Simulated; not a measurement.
Consider the redistribution: `B[Se]CF` + `CBC([SiH3])Cl` → `CB[Se]CF` + `BC([SiH3])Cl`.

Calculated with an electronic-structure code (gas phase, PBE0-D4/def2-TZVP geometries, no zero-point term in ΔE). CCSD(T)/CBS adds triple-zeta CCSD(T) − MP2 to the extrapolated MP2 energy (def2 sets, frozen cores). DFT in def2-TZVPP. For Se outer-core shells are correlated without core-valence functions, which leaves a few kJ/mol of doubt a bond. Scalar relativity is left out up to krypton. One conformer a species, not always the lowest.

`B[Se]CF`:

```xyz
8

B    -0.990    0.617    1.189
Se    0.153    1.253   -0.180
C     0.816   -0.441   -0.900
F     0.125   -0.799   -2.023
H    -1.570    1.437    1.828
H    -1.090   -0.555    1.384
H     1.866   -0.306   -1.162
H     0.689   -1.207   -0.136
```

`CBC([SiH3])Cl`:

```xyz
13

C     1.203    0.506    1.371
B     0.375   -0.669    0.770
C     0.091   -0.746   -0.746
Si   -1.317    0.475   -1.139
Cl   -0.457   -2.338   -1.366
H     2.091    0.078    1.855
H     0.653    0.996    2.182
H     1.536    1.265    0.660
H    -0.092   -1.501    1.494
H     0.939   -0.426   -1.358
H    -1.618    0.391   -2.588
H    -0.888    1.856   -0.790
H    -2.517    0.116   -0.345
```

`CB[Se]CF`:

```xyz
11

C    -1.745    0.529    1.193
B    -0.584   -0.086    0.361
Se    0.901    0.981   -0.204
C     1.919   -0.353   -1.200
F     1.626   -0.306   -2.536
H    -1.863   -0.029    2.130
H    -1.642    1.589    1.432
H    -2.689    0.388    0.653
H    -0.565   -1.242    0.048
H     2.979   -0.134   -1.067
H     1.662   -1.337   -0.810
```

`BC([SiH3])Cl`:

Cartesian coordinates in Å:
```
B -1.169 0.976 0.197
C -0.655 -0.415 -0.176
Si 1.238 -0.365 0.107
Cl -0.891 -0.942 -1.871
H -1.436 1.792 -0.630
H -1.213 1.254 1.362
H -1.007 -1.214 0.483
H 1.780 -1.680 -0.306
H 1.519 -0.124 1.546
H 1.834 0.718 -0.712
```

Q: Is it downhill or uphill in electronic energy at CCSD(T)/CBS, and by how much? (Best estimate.)

A: The calculation gave: Uphill: ΔE = +1.2 kcal/mol.

Q: What do these levels give: PBE0-D4, PBE, SCS-MP2/def2-TZVPP, CCSD/def2-TZVPP, CCSD(T)/def2-TZVPP, MP2/def2-QZVPP? (Estimate.)

A: the program gave: PBE0-D4 1.1, PBE 0.9, SCS-MP2/def2-TZVPP 1.0, CCSD/def2-TZVPP 1.2, CCSD(T)/def2-TZVPP 1.3, MP2/def2-QZVPP 0.9 kcal/mol.

Largest T1 diagnostic among the species: 0.013.

Wall-clock times of runs on species here (8 to 13 atoms): PBE0-D4/def2-TZVPP single point (4 runs), 3.7 to 7.5 s each on 2 to 4 threads; MP2/def2-QZVPP single point (4 runs), 28 to 49 s each on 2 to 4 threads; PBE0-D4/def2-TZVP relaxation (4 runs), 36 to 87 s each on 2 to 4 threads; CCSD(T)/def2-TZVPP single point (4 runs), 2.2 to 5.4 min each on 2 to 4 threads; PBE0-D4/def2-TZVP vibrational analysis (2 runs), 2.4 to 4.4 min each on 2 threads. They ran on various Arm Neoverse and Intel Xeon processors. The hosts were shared with other jobs. The program was a development build.
